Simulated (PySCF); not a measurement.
Isomers of C4H15NOSi2, one GFN2-xTB conformer each. Single-point energies are computed at PBE0/pcSseg-1 (PySCF, gas phase, no added dispersion term), electronic only.

Question: Rank them by PBE0/pcSseg-1 energy, lowest first (kJ/mol).
A. `[CH3:1][C:2]([CH3:3])([CH2:4][NH2:5])[SiH2:6][O:7][SiH3:8]` with C1–C2–C4–N5 174°, C2–C4–N5–H 56° and -64°, C1–C2–Si6–O7 55°, C2–Si6–O7–Si8 30°
B. `[CH3:1][CH2:2][O:3][SiH2:4][CH2:5][N:6]([CH3:7])[SiH3:8]` with C1–C2–O3–Si4 78°, C2–O3–Si4–C5 180°, O3–Si4–C5–N6 61°, Si4–C5–N6–C7 71°
C. `[CH3:1][CH2:2][NH:3][SiH2:4][C@@H:5]([CH3:6])[O:7][SiH3:8]` with C1–C2–N3–Si4 148°, C2–N3–Si4–C5 180°, N3–Si4–C5–C6 -179°, Si4–C5–O7–Si8 177°

Answer: A (0.0), C (91.1), B (116.9).

As drawn, the lowest has an N–H bond, which the highest lacks. GFN2-xTB itself gives, in the same order: 0.0, 69.6, 82.4. Both levels put the same isomer lowest; measured from each level's own lowest isomer, the values differ by up to 34.5 kJ/mol (CCO[SiH2]CN(C)[SiH3]: 82.4 against 116.9).

Which frontier levels, dipoles and rotational constants go with these structures?

```tsv
SMILES	HOMO (eV, PBE0/pcSseg-1)	LUMO (eV)	dipole (D)	A, B, C (MHz)
CC(C)(CN)[SiH2]O[SiH3]	-6.80	0.12	1.32	2550, 755.2, 695.0
CCN[SiH2][C@@H](C)O[SiH3]	-6.56	0.46	0.50	2189, 641.9, 524.8
CCO[SiH2]CN(C)[SiH3]	-5.95	0.68	1.61	1888, 845.2, 718.2
```

Time and hardware: 3 timed runs behind this (PBE0/pcSseg-1 NMR shielding; inputs of 23 atoms) needed 81 s to 2.4 min of wall time each, on one thread of Arm Neoverse N1 or Intel Xeon at 2.5 GHz. The hosts were shared, so the times are rough.
